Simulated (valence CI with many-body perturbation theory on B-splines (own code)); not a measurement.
## Run record, Sg⁶⁷⁺

Computed by relativistic CI+MBPT: three valence electrons over a frozen Dirac-Fock core [Kr], a basis of 6 s, 6 p, 5 d, 5 f, 1 g functions for each j, with the one-electron correlation potential Σ1 (screened to all orders), the two-electron term Σ2, the three-electron term Σ3, model QED; selected single and double excitations, second order for the rest, scaled by the run's own slope (own B-spline code, finite nucleus).

Command, and the settings that its task file holds:

```sh
python run_cv.py task.json out
```

```
atom Sg  Z=106  mass_number=269  rms_radius_fm=5.9666
core [Kr]
valence 4d3
avg = 1
basis = S
breit = 0
cap = 10000
capref = 1200
cscale = 1
de = 0.0
dress = 0
eps = 2e-08
extrap = 1
h = 0.27
hh = 1
l2 = 3
lcore = 6
maxit = 60
n2 = 5
natural = 1
nlev = 21
nno = [3, 3, 3, 3, 1]
nroot = 26
nsp = [3, 3, 2, 2, 0]
pt2 = 1
qed = 1
rpa = 1
s1 = 1
s2 = 1
s3 = 1
screen = 1
tol = 2e-05
whole = 1
```

It took 33 s on 1 thread of Intel(R) Xeon(R) Platinum 8488C (Sapphire Rapids) (shared host).

Log. The first blocks belong to the next ion, which gives the ionisation energy. Fields: 2J, parity (1 odd), roots, reference size, generating configurations, candidates as configurations/state functions, variational space P, stored matrix elements, Davidson steps; e2 is the range of second-order energies in hartree. The first line gives the box (bohr), its intervals, the orbitals and the steps of their self-consistent field. Window is the range of levels sought, series limit the energy at which the first omitted orbital would enter, core excitation an estimate of the first excitation out of the core, left out the lowest levels not solved, and shifts from estimates the range by which levels moved from their first estimate, all in cm⁻¹.

```
rmax 2.2 intervals 55 orbitals 40 references ['4d3', '4d2 4f', '4d 4f2', '4f3', '4d2 5s'] scf 2 t 1.3
2J=4 par=0 roots 2 ref 42 generators 2 cand 293/293 P 289/289 nnz 0 it 0
2J=4 par=0 roots 2 ref 42 generators 3 cand 46/46 P 320/320 nnz 0 it 0
   second order: generators 8 cand 15/15 e2 -0.00000 -0.00000
2J=0 par=0 roots 2 ref 17 generators 3 cand 108/108 P 125/125 nnz 0 it 0
   second order: generators 6 cand 0/0 e2 -0.00000 -0.00000
reference levels 528, estimated 16, window 1853623 1/cm; series limit 18278630, core excitation 2317029
2J=3 par=0 roots 3 ref 57 generators 3 cand 294/651 P 612/1505 nnz 0 it 3
2J=3 par=0 roots 3 ref 57 generators 7 cand 851/2053 P 733/1831 nnz 0 it 4
   second order: generators 9 cand 730/1727 e2 -0.00000 -0.00000
2J=5 par=0 roots 3 ref 67 generators 2 cand 300/766 P 612/1780 nnz 0 it 4
2J=5 par=0 roots 3 ref 67 generators 6 cand 893/2522 P 739/2181 nnz 0 it 5
   second order: generators 8 cand 766/2121 e2 -0.00000 -0.00000
2J=1 par=0 roots 2 ref 32 generators 2 cand 247/384 P 566/897 nnz 0 it 0
2J=1 par=0 roots 2 ref 32 generators 5 cand 704/1118 P 699/1128 nnz 0 it 0
   second order: generators 7 cand 571/887 e2 -0.00000 -0.00000
2J=9 par=0 roots 2 ref 50 generators 3 cand 258/553 P 505/1301 nnz 0 it 3
2J=9 par=0 roots 2 ref 50 generators 5 cand 812/2126 P 588/1534 nnz 0 it 4
   second order: generators 8 cand 729/1893 e2 -0.00000 -0.00000
2J=7 par=0 roots 3 ref 61 generators 2 cand 277/689 P 614/1726 nnz 0 it 3
2J=7 par=0 roots 3 ref 61 generators 5 cand 842/2443 P 722/2052 nnz 0 it 4
   second order: generators 7 cand 734/2117 e2 -0.00000 -0.00000
2J=11 par=0 roots 1 ref 31 generators 1 cand 211/385 P 367/810 nnz 0 it 0
2J=11 par=0 roots 1 ref 31 generators 2 cand 685/1578 P 431/969 nnz 0 it 0
   second order: generators 4 cand 621/1419 e2 -0.00000 -0.00000
left out: unestimated 2965876, estimated 2068461, shifts from estimates -6 to 2
operators 2.8
```

The Davidson iterations converged.

No measured spectrum was set against this ion. As an estimate, large intervals hold to a few tenths of a per cent, small ones and those within an open d or f shell to about a per cent. The list stops below the first excitations out of the core. Only levels of the ground parity were solved; by the run's estimate the other parity begins above the list, which can be wrong where configurations are misplaced.

```yaml
Valence_energy: -545.3484 hartree
Ionisation_energy: "4850 eV (NIST: 4840 ± 40 eV (theoretical))"
Reference_configurations_for_the_orbitals: 4d3, 4d2 4f, 4d 4f2, 4f3, 4d2 5s
Radial_orbitals: 40
Box_radius: 2.196 bohr
Largest_variational_space: 2181
Lowest_levels: (4d3/2^3) J=3/2 0, (4d3/2^2 4d5/2) J=5/2 [a] 949000, (4d3/2^2 4d5/2) J=3/2 975810, (4d3/2^2 4d5/2) J=1/2 1006400, (4d3/2^2 4d5/2) J=9/2 1007100, (4d3/2^2 4d5/2) J=7/2 1009400, (4d3/2^2 4d5/2) J=5/2 [b] 1134700 cm⁻¹
```

Levels are named by their leading jj configuration (3d3/2^4 stands for four electrons in 3d with j = 3/2), which in mixed levels can hold well under half, so a name can repeat and another be missing. Letters in brackets count levels of one name in rising energy.
